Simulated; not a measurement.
The numbers below are computed, except where a source is named.
Species: Th II. Configuration: [Rn] 6d1 7s2.

Level of theory: Dirac Kohn-Sham, LDA (Slater exchange, Perdew-Zunger correlation), spin-unpolarised, spherical densities, finite nucleus; open shells fill j = l - 1/2 first; Fermi nuclear charge, rms radius 5.7848 fm (a radial shooting solver on a logarithmic mesh with Libxc functionals).

Energy parts (hartree):
| part | energy |
|---|---|
| total | -26508.4892 |
| kinetic | 32045.1888 |
| electron-nucleus | -68011.6263 |
| Hartree | 9903.5055 |
| exchange-correlation | -445.5572 |

Orbitals (lengths in bohr, moments of r in powers of bohr):
orbital	occ.	eigenvalue (hartree)	<r^4>	<r^2>
1s1/2	2	-4027.370	2.209e-07	0.0002791
2s1/2	2	-746.3589	0.00003031	0.004125
2p1/2	2	-720.0671	0.00001740	0.002851
2p3/2	4	-594.0543	0.00003173	0.004019
3s1/2	2	-187.2189	0.001080	0.02668
3p1/2	2	-175.0888	0.0009179	0.02399
3p3/2	4	-146.2340	0.001423	0.03015
3d3/2	4	-126.5312	0.0009062	0.02268
3d5/2	6	-120.6036	0.001029	0.02433
4s1/2	2	-47.22699	0.02226	0.1245
4p1/2	2	-41.77170	0.02276	0.1244
4p3/2	4	-34.32528	0.03409	0.1527
4d3/2	4	-25.49790	0.03635	0.1532
4d5/2	6	-24.11981	0.04072	0.1623
4f5/2	6	-12.52889	0.04572	0.1589
4f7/2	8	-12.17750	0.04834	0.1636
5s1/2	2	-10.62186	0.4175	0.5449
5p1/2	2	-8.53436	0.5083	0.5957
5p3/2	4	-6.81665	0.7697	0.7327
5d3/2	4	-3.74779	1.364	0.9485
5d5/2	6	-3.49528	1.545	1.009
6s1/2	2	-1.95277	9.808	2.622
6p1/2	2	-1.34582	15.77	3.276
6p3/2	4	-1.05033	25.81	4.178
6d3/2	1	-0.36699	132.5	8.983
6d5/2	0	-0.34375	155.5	9.736
7s1/2	2	-0.37611	338.6	15.34

The highest occupied level is 6d3/2 at -9.986 eV. Summed over all electrons, <r^2> = 88.67 bohr^2, which gives a Langevin (diamagnetic) susceptibility term of -70.2 x 10^-6 cm^3/mol.

The run behind this took 0.13 s on one thread (processor not recorded).
